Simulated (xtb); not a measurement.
Intended: CCl₂F (SMILES F[C](Cl)Cl), doublet, at a GFN2-xTB geometry, GFN2-xTB with ALPB(water) in xtb 6.7.1.

The xtb input:
```
$ xtb mol.xyz --gfn 2 --chrg 0 --uhf 1 --alpb water --json

# file mol.xyz
4

Ff    -0.04318586    1.60871049   -0.07231913
C    -0.01635213    0.31964443    0.30494405
Cl    1.47801092   -0.44134869    0.00095220
Cl   -1.44937648   -0.52313725   -0.07029291
```

Output, abridged:

```
########################################################################
[ERROR] Program stopped due to fatal error
-2- reading geometry input 'mol.xyz' failed
-1- Error: Cannot map symbol to atomic number
 --> mol.xyz:3:1-2
  |
3 | Ff    -0.04318586    1.60871049   -0.07231913
  | ^^ unknown element
  |
########################################################################
```

**Question.** What went wrong, and how is it mended?

**Answer.** The element symbol of atom 1 was typed as Ff. The program stops before any SCF cycle: `-1- Error: Cannot map symbol to atomic number`. Mend: type F.
```diff
-Ff    -0.04318586    1.60871049   -0.07231913
+F     -0.04318586     1.60871049    -0.07231913
```
The mended run converges to -15.89340 Eh.
